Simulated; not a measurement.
Species: Pu4+. Configuration: [Rn] 5f3.75 7s0.25 (fractional occupations, a model configuration).

Calculated with a radial shooting solver on a logarithmic mesh with Libxc functionals: scalar-relativistic Kohn-Sham, PBE, spin-polarised, spherical densities, finite nucleus; open shells are filled with parallel spins first (spin-orbit coupling, left out, can overturn this in heavy ions); Fermi nuclear charge, rms radius 5.8948 fm.

Energy parts (eV):
total: -803997.42
kinetic: 952815.50
electron-nucleus: -2037907.43
Hartree: 294402.14
exchange-correlation: -13307.63

Orbitals (lengths in bohr, moments of r in powers of bohr; <r^-3> diverges for s and p1/2; r(max) is where P^2 peaks):
orbital,occ.,eigenvalue (eV),<r^4>,r(max),<r>,<r^-3>
1s up,1,-122220.2,1.747e-07,0.007817,0.01323,-
1s down,1,-122220.2,1.747e-07,0.007817,0.01323,-
2s up,1,-23080.57,0.00002367,0.04673,0.05549,-
2s down,1,-23080.56,0.00002367,0.04673,0.05549,-
2p up,3,-19051.64,0.00002199,0.04016,0.05200,52070
2p down,3,-19051.63,0.00002199,0.04016,0.05200,52070
3s up,1,-5902.571,0.0008334,0.1324,0.1432,-
3s down,1,-5902.133,0.0008333,0.1324,0.1432,-
3p up,3,-4789.351,0.001009,0.1357,0.1479,12740
3p down,3,-4788.893,0.001009,0.1357,0.1479,12740
3d up,5,-3851.641,0.0007813,0.1110,0.1347,1388
3d down,5,-3851.284,0.0007812,0.1110,0.1347,1388
4s up,1,-1556.360,0.01664,0.2945,0.3093,-
4s down,1,-1556.077,0.01665,0.2945,0.3094,-
4p up,3,-1192.745,0.02333,0.3157,0.3340,3388
4p down,3,-1192.510,0.02333,0.3157,0.3340,3387
4d up,5,-836.6730,0.02913,0.3185,0.3462,338.0
4d down,5,-836.4137,0.02910,0.3185,0.3461,337.9
4f up,7,-463.4428,0.03239,0.2755,0.3404,76.26
4f down,7,-463.0239,0.03231,0.2756,0.3403,76.26
5s up,1,-383.7057,0.2917,0.6087,0.6395,-
5s down,1,-382.2762,0.2895,0.6081,0.6383,-
5p up,3,-270.0226,0.4808,0.6771,0.7200,821.8
5p down,3,-268.1322,0.4768,0.6760,0.7184,827.6
5d up,5,-152.6303,0.9506,0.7617,0.8383,67.84
5d down,5,-150.2991,0.9452,0.7597,0.8364,68.45
5f up,3.75,-45.7215,5.477,0.9636,1.209,7.951
5f down,0,-43.2998,5.884,0.9617,1.223,7.871
6s up,1,-91.8935,6.164,1.275,1.371,-
6s down,1,-89.6118,6.326,1.278,1.379,-
6p up,3,-62.7477,13.08,1.504,1.646,151.2
6p down,3,-60.9904,13.59,1.513,1.661,146.3
6d up,0,-34.8096,46.83,1.972,2.234,8.720
6d down,0,-33.7211,48.63,1.992,2.259,8.329
7s up,0.25,-32.3409,124.2,2.766,2.933,-
7s down,0,-31.4775,124.5,2.789,2.938,-
7p up,0,-24.7585,259.1,3.364,3.531,33.73

The highest occupied level is 7s up at -32.341 eV. The configuration is held as typed, so some empty levels lie below it. Spin moment in Bohr magnetons: 4. The electron density at the nucleus is 8.026e+06 e/bohr^3 (large components only). The spin density at the nucleus is 88.9 e/bohr^3 (1s 0.4, 2s -1.3, 3s -11.0, 4s 10.7, 5s -45.6, 6s 35.2, 7s 100.5). Summed over all electrons, <r^2> = 48.42 bohr^2, which gives a Langevin (diamagnetic) susceptibility term of -38.3 x 10^-6 cm^3/mol. The density falls to 0.001 e/bohr^3 at r = 3.54 bohr.

Run time: the run behind this took 0.45 s of wall time on one thread (processor not recorded).
